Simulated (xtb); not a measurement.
Input for xtb:
```
$ xtb mol.xyz --gfn 1 --chrg 1 --uhf 1 --vomega --json

# file mol.xyz
2

C     -0.00000000    -0.00000000    -1.07903369
S      0.00000000     0.00000000     0.40463763
```

Task: Give the vertical electron affinity (with the method's empirical shift) at the level GFN1-xTB in xtb.

Result: 12.38 eV

Task: Predict the vertical ionisation energy (with the method's empirical shift) from GFN1-xTB.

Result: 24.92 eV
